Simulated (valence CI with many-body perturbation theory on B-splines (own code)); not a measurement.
## E1 line list for Cn¹⁰⁵⁺

Level of theory: configuration interaction combined with many-body perturbation theory (CI+MBPT): five valence electrons over a frozen Dirac-Fock core [He], radial functions for each j: 11 s, 11 p, 10 d, 8 f, 5 g, 2 h, with the one-electron correlation potential Σ1, the two-electron term Σ2, the three-electron term Σ3, Breit, model QED; selected CI, second order for the rest, scaled by the run's own slope (own B-spline code, finite nucleus).

No measured spectrum was set against this ion. As an estimate, large intervals hold to a few tenths of a per cent, small ones and those within an open d or f shell to about a per cent. Among the levels kept, up to 5000 cm⁻¹ of a level comes from second order outside the variational space, and about a tenth of that is noise between levels of different J, which matters for small intervals. The start configuration was taken from a lighter ion of the sequence.

Lines 151 to 200 of 600 in falling wavelength, among levels below 37356 eV, chosen from the strongest by gf and those to the six lowest levels. Wavelengths and rates use the calculated energies. Electric multipoles are in the length gauge with retardation, E1 and E2 with the static RPA response of the core. Weak lines are less certain than strong ones. Lines between different terms over intervals too small for the method are left out, as are lines whose strength nearly cancels. The highest levels of a list are the least certain.

Levels are named by their leading jj configuration (3d3/2^4 stands for four electrons in 3d with j = 3/2), which in mixed levels can hold well under half, so a name can repeat and another be missing. Letters in brackets count levels of one name in rising energy.

```tsv
λ vac (nm)	Upper	Lower	A (s⁻¹)	S (a.u.)
0.8506	(2s^2 2p1/2 2p3/2 3p1/2) J=3/2 [b]	(2s^2 2p1/2^2 4s) J=1/2	1.26e+13	1.53e-02
0.7820	(2s^2 2p1/2^2 6p1/2) J=1/2	(2s^2 2p1/2^2 5d3/2) J=3/2	4.55e+13	2.15e-02
0.7794	(2s^2 2p1/2^2 6s) J=1/2	(2s^2 2p1/2^2 5p3/2) J=3/2	7.01e+13	3.28e-02
0.7075	(2s 2p1/2^2 2p3/2 3s) J=3/2 [a]	(2s^2 2p1/2^2 4s) J=1/2	3.58e+11	2.51e-04
0.7064	(2s^2 2p1/2^2 6g7/2) J=7/2	(2s 2p1/2^2 2p3/2 3d3/2) J=5/2 [b]	1.37e+12	1.90e-03
0.6804	(2s^2 2p1/2^2 6p3/2) J=3/2	(2s^2 2p1/2^2 5d5/2) J=5/2	1.90e+13	1.18e-02
0.6784	(2s^2 2p1/2^2 6d3/2) J=3/2	(2s^2 2p1/2^2 5f5/2) J=5/2	8.87e+12	5.47e-03
0.6718	(2s^2 2p1/2^2 6d5/2) J=5/2	(2s^2 2p1/2^2 5f7/2) J=7/2	6.47e+12	5.81e-03
0.6699	(2s^2 2p1/2^2 6f5/2) J=5/2	(2s^2 2p1/2^2 5g7/2) J=7/2	2.01e+12	1.79e-03
0.6698	(2s^2 2p1/2^2 6f7/2) J=7/2	(2s^2 2p1/2^2 5g9/2) J=9/2	1.71e+12	2.03e-03
0.6626	(2s^2 2p1/2^2 6h11/2) J=11/2	(2s^2 2p1/2 2p3/2 3d5/2) J=9/2	1.38e+12	2.38e-03
0.6618	(2s^2 2p1/2^2 6h9/2) J=9/2	(2s^2 2p1/2^2 5g9/2) J=9/2	4.50e+12	6.44e-03
0.6568	(2s^2 2p1/2^2 6h11/2) J=11/2	(2s^2 2p1/2^2 5g9/2) J=9/2	2.06e+14	3.46e-01
0.6559	(2s^2 2p1/2^2 6g7/2) J=7/2	(2s^2 2p1/2^2 5f7/2) J=7/2	4.97e+12	5.54e-03
0.6488	(2s^2 2p1/2^2 6h9/2) J=9/2	(2s^2 2p1/2^2 5g7/2) J=7/2	2.07e+14	2.78e-01
0.6484	(2s^2 2p1/2^2 6g9/2) J=9/2	(2s^2 2p1/2^2 5f7/2) J=7/2	1.39e+14	1.86e-01
0.6483	(2s^2 2p1/2^2 6d5/2) J=5/2	(2s^2 2p1/2^2 5f5/2) J=5/2	2.54e+11	2.05e-04
0.6457	(2s^2 2p1/2^2 6f7/2) J=7/2	(2s 2p1/2^2 2p3/2 3p3/2) J=5/2 [b]	2.86e+11	3.04e-04
0.6433	(2s^2 2p1/2^2 6f5/2) J=5/2	(2s^2 2p1/2^2 5d5/2) J=5/2	6.29e+12	4.96e-03
0.6375	(2s^2 2p1/2^2 6g9/2) J=9/2	(2s 2p1/2^2 2p3/2 3d3/2) J=7/2	1.26e+12	1.62e-03
0.6335	(2s^2 2p1/2^2 6g7/2) J=7/2	(2s^2 2p1/2^2 5f5/2) J=5/2	1.36e+14	1.36e-01
0.6309	(2s^2 2p1/2^2 6f7/2) J=7/2	(2s^2 2p1/2^2 5d5/2) J=5/2	8.92e+13	8.84e-02
0.6295	(2s^2 2p1/2^2 6p3/2) J=3/2	(2s^2 2p1/2^2 5d3/2) J=3/2	1.45e+12	7.16e-04
0.6174	(2s^2 2p1/2^2 6d3/2) J=3/2	(2s^2 2p1/2^2 5p3/2) J=3/2	1.04e+13	4.81e-03
0.5976	(2s^2 2p1/2^2 6f5/2) J=5/2	(2s^2 2p1/2^2 5d3/2) J=3/2	8.13e+13	5.14e-02
0.5923	(2s^2 2p1/2^2 6d5/2) J=5/2	(2s^2 2p1/2^2 5p3/2) J=3/2	4.90e+13	3.01e-02
0.5468	(2s^2 2p1/2^2 6s) J=1/2	(2s^2 2p1/2^2 5p1/2) J=1/2	1.69e+13	2.73e-03
0.5340	(2s^2 2p1/2^2 6p1/2) J=1/2	(2s^2 2p1/2^2 5s) J=1/2	4.27e+13	6.42e-03
0.4618	(2s^2 2p1/2^2 6d3/2) J=3/2	(2s^2 2p1/2^2 5p1/2) J=1/2	1.23e+13	2.39e-03
0.4582	(2s^2 2p1/2^2 6p3/2) J=3/2	(2s^2 2p1/2^2 5s) J=1/2	3.03e+12	5.75e-04
0.4269	(2s^2 2p1/2 2p3/2 3d3/2) J=5/2 [b]	(2s 2p1/2^2 2p3/2 3s) J=3/2 [b]	7.58e+11	1.75e-04
0.4237	(2s^2 2p1/2^2 7p1/2) J=1/2	(2s^2 2p1/2^2 5d3/2) J=3/2	2.23e+13	1.67e-03
0.4218	(2s^2 2p1/2^2 7s) J=1/2	(2s^2 2p1/2^2 5p3/2) J=3/2	3.54e+13	2.62e-03
0.4203	(2s^2 2p1/2^2 5s) J=1/2	(2s^2 2p1/2 2p3/2 3p1/2) J=3/2 [b]	5.86e+13	4.30e-03
0.4188	(2s^2 2p1/2^2 5p1/2) J=1/2	(2s^2 2p1/2^2 4d3/2) J=3/2	9.96e+13	7.22e-03
0.4133	(2s^2 2p1/2^2 5s) J=1/2	(2s^2 2p1/2^2 4p3/2) J=3/2	1.21e+14	8.42e-03
0.4062	(2s^2 2p1/2 2p3/2 3d3/2) J=5/2 [b]	(2s 2p1/2^2 2p3/2 3s) J=3/2 [a]	5.71e+11	1.13e-04
0.4054	(2s^2 2p1/2 2p3/2 3d3/2) J=3/2 [b]	(2s 2p1/2^2 2p3/2 3s) J=3/2 [a]	9.99e+11	1.31e-04
0.3784	(2s 2p1/2^2 2p3/2 3p3/2) J=3/2 [a]	(2s 2p1/2^2 2p3/2 3s) J=3/2 [b]	2.19e+12	2.34e-04
0.3752	(2s 2p1/2^2 2p3/2 3p3/2) J=3/2 [a]	(2s 2p1/2^2 2p3/2 3s) J=1/2	1.67e+12	1.74e-04
0.3748	(2s 2p1/2^2 2p3/2 3p3/2) J=5/2 [a]	(2s 2p1/2^2 2p3/2 3s) J=3/2 [b]	8.47e+12	1.32e-03
0.3734	(2s^2 2p1/2 2p3/2 3d3/2) J=3/2 [a]	(2s^2 2p1/2 2p3/2 3p1/2) J=3/2 [b]	7.57e+12	7.78e-04
0.3733	(2s 2p1/2^2 2p3/2 3p3/2) J=1/2 [a]	(2s 2p1/2^2 2p3/2 3s) J=3/2 [b]	1.63e+13	8.35e-04
0.3715	(2s^2 2p1/2 2p3/2 3d3/2) J=1/2 [a]	(2s^2 2p1/2 2p3/2 3p1/2) J=3/2 [b]	4.04e+12	2.04e-04
0.3705	(2s^2 2p1/2 2p3/2 3d3/2) J=5/2 [b]	(2s^2 2p1/2 2p3/2 3p1/2) J=3/2 [b]	4.49e+13	6.76e-03
0.3702	(2s 2p1/2^2 2p3/2 3p3/2) J=1/2 [a]	(2s 2p1/2^2 2p3/2 3s) J=1/2	1.17e+13	5.84e-04
0.3698	(2s^2 2p1/2 2p3/2 3d3/2) J=3/2 [b]	(2s^2 2p1/2 2p3/2 3p1/2) J=3/2 [b]	3.46e+13	3.46e-03
0.3696	(2s^2 2p1/2^2 5p3/2) J=3/2	(2s^2 2p1/2^2 4d5/2) J=5/2	3.92e+13	3.90e-03
0.3691	(2s^2 2p1/2^2 5d3/2) J=3/2	(2s^2 2p1/2^2 4f5/2) J=5/2	1.24e+13	1.23e-03
0.3678	(2s^2 2p1/2 2p3/2 3d3/2) J=3/2 [a]	(2s^2 2p1/2^2 4p3/2) J=3/2	2.48e+12	2.44e-04
```

Time and hardware: the calculation behind this took 44 s of wall time on one thread of AMD EPYC 9R45 (Zen 5). The host was shared with other jobs.
